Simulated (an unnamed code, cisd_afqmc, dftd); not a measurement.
System: C$_{2}$H$_{2}$Cl$_{2}$, charge 0, singlet. C2H2Cl2 ((E)-1,2-dichloroethene, SMILES Cl/C=C/Cl).
B3LYP-D3(BJ)/def2-TZVP minimum from the unnamed code:
```xyz
6

Cl     2.1224     0.3583    -0.0131
C      0.5508    -0.3656     0.0034
C     -0.5508     0.3656    -0.0034
Cl    -2.1224    -0.3583     0.0131
H      0.5535    -1.4450     0.0193
H     -0.5535     1.4450    -0.0193
```
Charge 0, spin multiplicity 1.

Wanted: enthalpy of formation at 298 K (by atomisation, with harmonic B3LYP-D3(BJ) thermal terms and the atoms' measured values of the G2/97 table; no spin-orbit terms), in kcal/mol. Open shells are spin-unrestricted; no spin-orbit coupling. Correlated methods leave the cores frozen. Rows without X2C or -DK are non-relativistic. AFQMC/CISD: phaseless, guided by CISD from CCSD amplitudes; bars are statistical, one sigma. Outlying blocks are dropped, and bars are widened where a walk drifts. Over all cases where full CI ran beside it in this data, AFQMC minus full CI had a median of +0.1 mEh and passed +0.4 mEh in a tenth of the cases. CBS(X,Y): correlation extrapolated as X^-3, Hartree-Fock from the larger set (Q,5: extrapolated as (X+1)exp(-9√X)). A bracket is a step between two methods taken in the basis named. The functionals are non-relativistic, so their misses hold any scalar relativity. Double hybrids freeze cores in their MP2 part. '+ core + X2C': CCSD(T) terms for core correlation (cc-pwCVTZ, 1s frozen past Ne) and scalar relativity (cc-pVTZ-DK). For partners of very few electrons the exact lower level stands in for a higher one. The restricted determinant of C2H2Cl2 (Cl/C=C/Cl, singlet) is unstable towards broken spin symmetry in at least one set run.

Measured: 1.2 kcal/mol, 5.0 kJ/mol (CRC Handbook, as tabulated in the package chemicals); atomic spin-orbit terms, which the calculations lack, would raise the computed values.

| level | program | enthalpy of formation at 298 K (kcal/mol) | error against that value |
|---|---|---|---|
| HF/cc-pV(D+d)Z | unnamed code | 162.7 | 161.5 |
| PBE-D3(BJ)/def2-TZVPD | unnamed code + dftd3 | -23.5 | -24.7 |
| B2PLYP-D4/def2-TZVPD | unnamed code + dftd4 | 5.4 | 4.2 |
| CCSD/CBS(cc-pV(Q+d)Z,cc-pV(5+d)Z) | unnamed code | 14.2 | 13.0 |
| CCSDT(Q)/cc-pV(D+d)Z | unnamed code | 43.8 | 42.6 |
| CCSD(T)/CBS(cc-pV(Q+d)Z,cc-pV(5+d)Z) + [AFQMC/CISD - CCSD(T)]/cc-pV(T+d)Z + core + X2C | unnamed code + cisd_afqmc | -2.6 ± 0.3 | -3.8 |
| CCSD(T)/CBS(cc-pV(Q+d)Z,cc-pV(5+d)Z) + [CCSDT(Q) - CCSD(T)]/cc-pV(D+d)Z + core + X2C | unnamed code | -2.1 | -3.3 |

The highest level lies far from the tabulated value, which was not checked at its source: another state or conformer, missing terms or a fault of the table are possible.
